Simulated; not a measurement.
Reactions of C4H6O2 (`CC(=O)CC=O`).

Gas-phase electronic energies from the program, PBE0-D4/def2-TZVP geometries. CCSD(T)/CBS adds triple-zeta CCSD(T) − MP2 to the extrapolated MP2 energy (def2 sets, frozen cores). This one scheme is used for every species. Elements past krypton have def2 core potentials. For Sn outer-core shells are correlated without core-valence functions, which leaves a few kJ/mol of doubt a bond. One conformer a species, not always the lowest.

Problem. Order these by ΔE at CCSD(T)/CBS, lowest first. (Best estimate.)
A. `CC(=O)CC=O` + propane → `CC(=O)CC(C)C` + `C=O`
B. `CC(=O)CC=O` → `C=CCC(=O)O`
C. `CC(=O)CC=O` + `NC(N)=O` → `CNC(N)=O` + `O=CCC=O`
D. `CC(=O)CC=O` + `O[SiH](F)F` → `CC(=O)O[SiH](F)F` + acetaldehyde
E. `CC(=O)CC=O` + CH₃OH → `COC(=O)CC=O` + CH₄
F. `CC(=O)CC=O` + `[OH][SnH2][OH]` → `C[O][SnH2][OH]` + `O=CCC=O`
G. `CC(=O)CC=O` + `[AlH2][NH][SiH3]` → `O=C[N]([AlH2])[SiH3]` + acetone

Solution. E (-0.65 eV), G (-0.49 eV), B (-0.40 eV), D (-0.30 eV), A (+0.18 eV), C (+0.63 eV), F (+1.04 eV).

Largest T1 diagnostic: 0.016, for `O=CCC=O`.

Wall-clock times of runs on species here: PBE0-D4/def2-TZVP vibrational analysis (15 runs), 1.7 s to 5.7 min each. They ran on 2 to 4 threads of various AMD EPYC, Arm Neoverse and Intel Xeon processors (where recorded), plus one NVIDIA H100 GPU for one of the runs. Some shared hosts and GPUs; development build.
